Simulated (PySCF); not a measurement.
H8Si4, SMILES [SiH2]1[SiH2][SiH2][SiH2]1. Heavy atoms are numbered as in [SiH2:1]1[SiH2:2][SiH2:3][SiH2:4]1. Hydrogens are named by the atom that carries them.

Geometry optimised at PBE0-D3(BJ)/def2-SVP.

Calculation: PBE/def2-TZVP (PySCF).

ESP charges are fitted to the potential on shells at 1.4 to 2.0 van der Waals radii. Atomic charges (e), one atom of each kind:

| atom | ESP fit | meta-Löwdin | Löwdin | Mulliken | IAO |
|---|---|---|---|---|---|
| Si1 (SiH2) | 0.03 | 0.09 | 0.04 | 0.01 | (withheld) |
| H on Si1 | -0.01 | -0.05 | -0.02 | -0.01 | (withheld) |

Task: What belongs in the gaps? (An estimate is asked for; the answer gives what the named calculation found.)

Result: 
- Si1 (SiH2), IAO: 0.14
- H on Si1, IAO: -0.07

Task: Give the Mayer and Wiberg (Löwdin basis) orders of the bonds. (The exact figures need the calculation; the answer reports its results.)

Result: 
| bond | Mayer | Wiberg |
|---|---|---|
| Si1–Si2 | 0.95 | 1.12 |
| Si2–Si3 | 0.95 | 1.12 |
| Si1–Si4 | 0.95 | 1.12 |
| Si3–Si4 | 0.95 | 1.12 |
